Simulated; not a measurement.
Species: U3+. Configuration: [Rn] 5f3.

All-electron calculation, Dirac Kohn-Sham, PBE, spin-unpolarised, spherical densities, point nucleus; open shells fill j = l - 1/2 first. Program: a radial shooting solver on a logarithmic mesh with Libxc functionals.

Energy parts (eV):
total: -764138.50
kinetic: 937875.11
electron-nucleus: -1971987.09
Hartree: 282983.36
exchange-correlation: -13009.88

Orbitals (lengths in bohr, moments of r in powers of bohr):
orbital  occ.  eigenvalue (eV)      <r^2>       <r^4>      <r>
1s1/2       2        -115857.6  0.0002613   1.953e-07  0.01364
2s1/2       2        -21654.36   0.003852  0.00002653  0.05649
2p1/2       2        -20875.21   0.002656  0.00001520  0.04576
2p3/2       4        -17045.35   0.003822  0.00002872  0.05599
3s1/2       2        -5482.280    0.02492   0.0009441   0.1471
3p1/2       2        -5129.510    0.02240   0.0008018   0.1382
3p3/2       4        -4247.021    0.02853    0.001275   0.1566
3d3/2       4        -3691.013    0.02141   0.0008072   0.1351
3d5/2       6        -3512.092    0.02304   0.0009218   0.1405
4s1/2       2        -1413.310     0.1157     0.01918   0.3199
4p1/2       2        -1254.621     0.1155     0.01957   0.3183
4p3/2       4        -1024.569     0.1430     0.02984   0.3548
4d3/2       4        -772.6150     0.1425     0.03136   0.3516
4d5/2       6        -730.3350     0.1513     0.03525   0.3626
4f5/2       6        -399.3049     0.1453     0.03777   0.3521
4f7/2       8        -388.2926     0.1496     0.03998   0.3575
5s1/2       2        -330.9987     0.4985      0.3486   0.6677
5p1/2       2        -269.5436     0.5426      0.4205   0.6951
5p3/2       4        -215.2114     0.6728      0.6475   0.7742
5d3/2       4        -125.5428     0.8571       1.112   0.8686
5d5/2       6        -117.4985     0.9137       1.266   0.8968
5f5/2       3         -25.8353      2.391       11.52    1.404
5f7/2       0         -24.9660      2.513       12.78    1.438
6s1/2       2         -69.9974      2.408       8.253    1.469
6p1/2       2         -52.1717      2.990       13.03    1.634
6p3/2       4         -43.0421      3.821       21.28    1.848

The highest occupied level is 5f5/2 at -25.835 eV. For comparison, the ionisation energy in NIST's Atomic Spectra Database is 37 eV (measured). In exact Kohn-Sham theory the highest level is minus the ionisation energy, but local and semilocal functionals leave it too shallow, through self-interaction and a potential that decays too fast; potentials with the right tail come closer. Summed over all electrons, <r^2> = 51.98 bohr^2, which gives a Langevin (diamagnetic) susceptibility term of -41.2 x 10^-6 cm^3/mol. The density falls to 0.001 e/bohr^3 at r = 3.61 bohr.

Beside tabulated values, note that spin-unpolarised runs miss the spin-polarisation part of the exchange energy of open shells.

Timing: the run behind this took 0.18 s on one thread (processor not recorded).
